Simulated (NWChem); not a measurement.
Molecule: C5H4O; SMILES C#CC1=COC1

```xyz
10

C     -0.0022    -2.7363     0.0000
C      0.0414    -1.5210     0.0000
C      0.0555    -0.1183     0.0000
C      0.9562     0.8923     0.0000
O      0.0956     1.9454     0.0000
C     -0.9881     0.9773     0.0000
H     -0.0326    -3.8099     0.0000
H      2.0388     1.0366     0.0000
H     -1.6015     1.0794    -0.9076
H     -1.6015     1.0794     0.9076
```
Atoms are numbered in this order, from 1.

Results from NWChem. All runs use the structure optimised with PBE0/def2-SVP. Level: PBE0/def2-SVP with SMD (1 M gas to 1 M solution), gas-phase geometry.

Task: What does the run give for solvent toluene? Quantities: solvation free energy (kcal/mol); cavity-dispersion-structure term (kcal/mol); dipole in solution (D).

Result: 
```
Item                                         Value
-------------------------------------------  -----
solvation free energy (kcal/mol)              -4.8
cavity-dispersion-structure term (kcal/mol)   -1.4
dipole in solution (D)                        0.43
```
